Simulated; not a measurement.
The structure below was handed to an optimiser as a first guess. WF5(OH), multiplicity 3.

```xyz
8

W     -0.1344     0.2740    -0.0605
F     -0.9282     1.9130    -0.4312
F      1.2948     1.2381     0.7357
F      0.7043     0.3661    -1.6969
F     -1.0113     0.2444     1.5801
F     -1.5851    -0.5338    -0.8615
O      0.6434    -1.2878     0.2849
H      1.0166    -2.2139     0.4494
```
Charge 0, spin multiplicity 3.

Method: PBE0/def2-TZVP with def2 ECPs, unrestricted as run.

After 16 energy evaluations the energy has fallen by 49.0 kcal/mol and the intended bonds are there, in a shape that is six-coordinate with largest angles of 178° and 176°, trans F/F, F/F, F/O. The end point (Cs): minimum.

Final distances W1–F2 1.848 Å, W1–F3 1.905 Å, W1–F4 1.837 Å, W1–F5 1.837 Å, W1–F6 1.884 Å, W1–O7 2.258 Å; angles at W1 76, 76, 83, 89, 89, 89, 91, 91, 94, 95, 104, 104, 152, 176, 178°.

At this level the state lies 80.0 kcal/mol above the end found at multiplicity 1. At the end point <S²> = 2.00. Spin–orbit coupling is left out, which matters for heavy atoms. Bonds are judged by distance (1.2 times the sum of covalent radii, 1.32 for bridging hydrogen, 1.5 where pieces are held stiffly; atoms across a flat four-ring of two O, N, S or halogen bridges, and doubly bridged s-block atoms, are not joined).
